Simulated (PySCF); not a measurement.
2-ethenoxypropane (C5H10O), SMILES C(=C)OC(C)C.

Geometry optimised at B3LYP-D3(BJ)/def2-SVP. Other conformers were not sampled.

Two levels are set side by side: TDA-PBE/def2-SVPD (PySCF) and TDA-ωB97X/def2-SVPD (PySCF). Vertical, same geometry. The lowest singlet is HOMO→LUMO+1 98 % with PBE and HOMO→LUMO 51 %, HOMO→LUMO+2 27 %, HOMO→LUMO+1 10 % with the other functional; states are paired by order. Differences are taken from unrounded values.

```json
[
 {"quantity": "lowest singlet excitation (eV)", "TDA-ωB97X": "6.91"},
 {"quantity": "lowest triplet excitation (TDA) (eV)", "TDA-ωB97X": "4.22"},
 {"quantity": "first bright state (f over 0.05) (eV)", "TDA-ωB97X": "6.91"},
 {"quantity": "its oscillator strength", "TDA-ωB97X": "0.09"}
]
```

What does TDA-PBE give, and how far is it from TDA-ωB97X? (Estimate from the structure and the level; the computed values follow.)


```tsv
quantity	TDA-PBE	TDA-PBE minus TDA-ωB97X
lowest singlet excitation (eV)	5.36	-1.55
lowest triplet excitation (TDA) (eV)	4.15	-0.06
first bright state (f over 0.05) (eV)	6.61	-0.30
its oscillator strength	0.35	0.26
```

Functionals without exact exchange tend to place singlet excitations lower, as here. Differences between two approximate levels are no errors against the true value.

Rough cost on one machine, each run with all the roots and properties that it gave: TDA-ωB97X against TDA-PBE about 5 times.
